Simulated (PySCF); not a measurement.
Calibrating a computed vertical ionisation energy

Level of theory: ωB97X-D3(BJ)/ma-def2-TZVP single points in PySCF, grid level 2; every species was optimised with PBE0-D3(BJ)/def2-SVP. The prefix ma- adds one diffuse s and one diffuse p function on all atoms but H. ωB97X-D3(BJ) is ωB97X-V with D3(BJ) in place of VV10.

```
                                       molecule  computed / eV  measured / eV
                        `Oc1ccc(F)cc1` (C6H5FO)           8.53           8.78
          2-fluorophenol, `Oc1ccccc1F` (C6H5FO)           8.68           8.96
        3-fluorophenol, `Oc1cccc(F)c1` (C6H5FO)           8.78           9.02
               1-penten-3-yne, `C=CC#CC` (C5H6)           8.86           9.08
     2-methyl-1-buten-3-yne, `C#CC(=C)C` (C5H6)           9.14              ?
4-fluorobenzaldehyde, `O=Cc1ccc(F)cc1` (C7H5FO)           9.60           9.60
                      `CP(C)C(F)(F)F` (C3H6F3P)           9.63           9.70
                        acetylene, `C#C` (C2H2)          11.31          11.46
```

Fit a straight line to the complete rows and predict the measured value of 2-methyl-1-buten-3-yne, `C#CC(=C)C` (C5H6).

measured = 0.689 + 0.9447·computed (7 points, rms 0.08 eV, correlation 0.995). At 9.14 this gives 9.32 eV; the measured value is 9.30 eV, so the fit is off by 0.02.

Measured values: NIST Chemistry WebBook, evaluated or the median of agreeing entries.

(2-methyl-1-buten-3-yne) Hardware: 1 thread of Arm Neoverse N1, shared with other jobs. Command: `OMP_NUM_THREADS=1 python redox_run.py task.json out`. Structures, frequencies and single points: 12 min.
